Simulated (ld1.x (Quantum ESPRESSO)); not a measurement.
**californium PAW: all-electron and pseudo phase curves**

```json
{
 "Element": "californium (Cf)",
 "Generator": "ld1.x (Quantum ESPRESSO) 7.5",
 "Type": "PAW",
 "Functional": "PBE",
 "Relativity": "scalar-relativistic",
 "Frozen core": "[Xe] 4f14 5d10",
 "Valence charge": "20",
 "Reference configuration": "5f10 6s2 6p6 6d0 7s1.5 7p0 (charge +0.5)",
 "Partial waves": "6s (bound): rcut 1.65, rcutus 1.80 bohr; 7s (bound): rcut 1.65, rcutus 1.80 bohr; 6p (bound): rcut 2.60, rcutus 2.95 bohr; 7p (bound, empty): rcut 2.60, rcutus 2.95 bohr; 6d (bound, empty): rcut 2.80, rcutus 3.30 bohr; 6d channel at 0.2 Ry: rcut 2.80, rcutus 3.30 bohr; 5f (bound): rcut 1.20, rcutus 1.50 bohr; 5f channel at 1.9 Ry: rcut 1.20, rcutus 1.50 bohr",
 "Local potential": "all-electron potential smoothed inside 1.55 bohr (lloc = -1)",
 "Core correction": "a·sin(br)/r model core, default radius (ld1.x builds one for every PAW set, though the input has nlcc=.false.)",
 "Augmentation charge": "BESSEL, radius 1.30 bohr"
}
```

The phase is arctan(r·u′/u) with u = r·R(r), unwrapped; energies in Ry, scanned from -6 to 5 Ry. A pole is an energy at which the radial function vanishes at the test radius. The pseudo phase is shifted by a multiple of π to meet the all-electron one at the reference energy, and phase errors are pseudo minus all-electron; the curves can meet again beyond the range given. Levels narrower than the energy grid can be missing from the lists of poles. n/a: not evaluated, since a narrow level or a reset projector energy made the automatic matching unsafe.

```json
{"channel": "s", "radius (bohr)": "3.61", "reference energy (Ry)": "-0.48", "poles, all-electron": "0.57", "poles, pseudo": "0.36, 0.60", "unbroken range about the reference energy with phases within 0.05 rad": "n/a", "phase error 1 Ry above the reference energy (rad)": "n/a"}
{"channel": "p", "radius (bohr)": "3.61", "reference energy (Ry)": "-0.21", "poles, all-electron": "-1.97, 1.83", "poles, pseudo": "-1.97, -1.28, 0.87", "unbroken range about the reference energy with phases within 0.05 rad": "-1.0 to 0.0", "phase error 1 Ry above the reference energy (rad)": "-0.223"}
{"channel": "d", "radius (bohr)": "3.61", "reference energy (Ry)": "-0.25", "poles, all-electron": "0.20, 3.81", "poles, pseudo": "0.20, 3.72", "unbroken range about the reference energy with phases within 0.05 rad": "the whole range", "phase error 1 Ry above the reference energy (rad)": "-0.000"}
{"channel": "f", "radius (bohr)": "3.61", "reference energy (Ry)": "-0.53", "poles, all-electron": "-0.51, 2.37", "poles, pseudo": "-0.51, 2.37", "unbroken range about the reference energy with phases within 0.05 rad": "the whole range", "phase error 1 Ry above the reference energy (rad)": "+0.000"}
```

The ghost test of this file was not conclusive. Its overlap operator is not positive definite in a basis up to 400 Ry (lowest eigenvalue p -0.47), so the file is unfit for use: the generalised eigenproblem breaks down once the basis is large enough, and its test numbers describe a broken file.

Phases in the d channel:

```json
{"E (Ry)": "-6.00", "all-electron": "1.455", "pseudo": "1.455"}
{"E (Ry)": "-5.74", "all-electron": "1.452", "pseudo": "1.452"}
{"E (Ry)": "-5.48", "all-electron": "1.450", "pseudo": "1.450"}
{"E (Ry)": "-5.22", "all-electron": "1.446", "pseudo": "1.446"}
{"E (Ry)": "-4.96", "all-electron": "1.443", "pseudo": "1.443"}
{"E (Ry)": "-4.70", "all-electron": "1.439", "pseudo": "1.439"}
{"E (Ry)": "-4.44", "all-electron": "1.435", "pseudo": "1.435"}
{"E (Ry)": "-4.18", "all-electron": "1.431", "pseudo": "1.431"}
{"E (Ry)": "-3.92", "all-electron": "1.426", "pseudo": "1.426"}
{"E (Ry)": "-3.66", "all-electron": "1.420", "pseudo": "1.420"}
{"E (Ry)": "-3.40", "all-electron": "1.414", "pseudo": "1.414"}
{"E (Ry)": "-3.14", "all-electron": "1.407", "pseudo": "1.407"}
{"E (Ry)": "-2.88", "all-electron": "1.399", "pseudo": "1.399"}
{"E (Ry)": "-2.62", "all-electron": "1.389", "pseudo": "1.389"}
{"E (Ry)": "-2.36", "all-electron": "1.378", "pseudo": "1.378"}
{"E (Ry)": "-2.10", "all-electron": "1.364", "pseudo": "1.364"}
{"E (Ry)": "-1.84", "all-electron": "1.346", "pseudo": "1.346"}
{"E (Ry)": "-1.58", "all-electron": "1.323", "pseudo": "1.323"}
{"E (Ry)": "-1.32", "all-electron": "1.289", "pseudo": "1.289"}
{"E (Ry)": "-1.06", "all-electron": "1.237", "pseudo": "1.237"}
{"E (Ry)": "-0.80", "all-electron": "1.138", "pseudo": "1.138"}
{"E (Ry)": "-0.54", "all-electron": "0.857", "pseudo": "0.857"}
{"E (Ry)": "-0.28", "all-electron": "-0.518", "pseudo": "-0.518"}
{"E (Ry)": "-0.02", "all-electron": "-1.389", "pseudo": "-1.389"}
{"E (Ry)": "0.24", "all-electron": "-1.590", "pseudo": "-1.590"}
{"E (Ry)": "0.50", "all-electron": "-1.693", "pseudo": "-1.693"}
{"E (Ry)": "0.76", "all-electron": "-1.781", "pseudo": "-1.781"}
{"E (Ry)": "1.02", "all-electron": "-1.889", "pseudo": "-1.889"}
{"E (Ry)": "1.28", "all-electron": "-2.073", "pseudo": "-2.076"}
{"E (Ry)": "1.54", "all-electron": "-2.523", "pseudo": "-2.540"}
{"E (Ry)": "1.80", "all-electron": "-3.546", "pseudo": "-3.582"}
{"E (Ry)": "2.06", "all-electron": "-4.182", "pseudo": "-4.201"}
{"E (Ry)": "2.32", "all-electron": "-4.413", "pseudo": "-4.425"}
{"E (Ry)": "2.58", "all-electron": "-4.523", "pseudo": "-4.532"}
{"E (Ry)": "2.84", "all-electron": "-4.589", "pseudo": "-4.597"}
{"E (Ry)": "3.10", "all-electron": "-4.634", "pseudo": "-4.641"}
{"E (Ry)": "3.36", "all-electron": "-4.667", "pseudo": "-4.675"}
{"E (Ry)": "3.62", "all-electron": "-4.695", "pseudo": "-4.703"}
{"E (Ry)": "3.88", "all-electron": "-4.719", "pseudo": "-4.728"}
{"E (Ry)": "4.14", "all-electron": "-4.741", "pseudo": "-4.752"}
{"E (Ry)": "4.40", "all-electron": "-4.763", "pseudo": "-4.777"}
{"E (Ry)": "4.66", "all-electron": "-4.786", "pseudo": "-4.805"}
{"E (Ry)": "4.92", "all-electron": "-4.813", "pseudo": "-4.841"}
```

Timing: the calculation behind this needed 4.1 s of wall time on one thread (processor not recorded).
